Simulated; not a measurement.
Reactions of `CO[Si]F`.

Computed with an electronic-structure code on PBE0-D4/def2-TZVP structures; ΔE is electronic, products minus reactants. CCSD(T)/CBS adds triple-zeta CCSD(T) − MP2 to the extrapolated MP2 energy (def2 sets, frozen cores). This one scheme is used for every species. DFT in def2-TZVPP. def2 core potentials past Kr. For Br, Ge, Se, Sn outer-core shells are correlated without core-valence functions, which leaves a few kJ/mol of doubt a bond. Scalar relativity is left out up to krypton. One conformer a species, not always the lowest.

```csv
reaction,CCSD(T)/CBS(def2) (kJ/mol)
`CO[Si]F` + `BBr` → `CO[Si]Br` + `BF`,-13
`CO[Si]F` + `[OH][SnH2][SeH]` → `C[O][SnH2][SeH]` + `O[Si]F`,3
`CO[Si]F` + `[NH2][Ge]([NH2])([F])[F]` → `CO[Si]N` + `[NH2][Ge]([F])([F])[F]`,50
`CO[Si]F` + `C[CH2][AlH][OH]` → `CO[Si]C` + `[OH][AlH][CH2]F`,?
`CO[Si]F` + `CCC(=O)N(C)C` → `CN(C)[Si]F` + `CCC(=O)OC`,29
`CO[Si]F` + NH₃ → `N[Si]F` + CH₃OH,?
`CO[Si]F` + `C=CB(F)CC` → `CC[Si]OC` + `C=CB(F)F`,?
`CO[Si]F` + `BSC(O)O` → `O[Si]F` + `BSC(O)OC`,-13
`CO[Si]F` + `FC[SiH2]O[SiH3]` → `F[Si]O[SiH3]` + `CO[SiH2]CF`,9
`CO[Si]F` + `[OH][GeH2][GeH3]` → `CO[SiH]` + `[OH][GeH2][GeH2][F]`,156
```

(1) Fill in the missing values. (An estimate is asked.)

Largest T1 diagnostic: 0.015, for `CO[SiH]`.

## Answers

(1) Computed: `CO[Si]F` + `C[CH2][AlH][OH]` → `CO[Si]C` + `[OH][AlH][CH2]F`: +260.5 kJ/mol; `CO[Si]F` + NH₃ → `N[Si]F` + CH₃OH: +44.0 kJ/mol; `CO[Si]F` + `C=CB(F)CC` → `CC[Si]OC` + `C=CB(F)F`: +57.4 kJ/mol.

Wall times of runs on species here (4 to 18 atoms): PBE0-D4/def2-TZVPP single point (30 runs), 0.3 to 8 s each on 2 to 4 threads, plus one NVIDIA H100 GPU for 2 of the runs; PBE0-D4/def2-TZVP vibrational analysis (23 runs), 2.1 s to 7.6 min each on 2 to 4 threads, plus one NVIDIA H100 GPU for one of the runs. They ran on various AMD EPYC and Arm Neoverse processors (where recorded). Some hosts and some GPUs were shared, and the program was a development build.
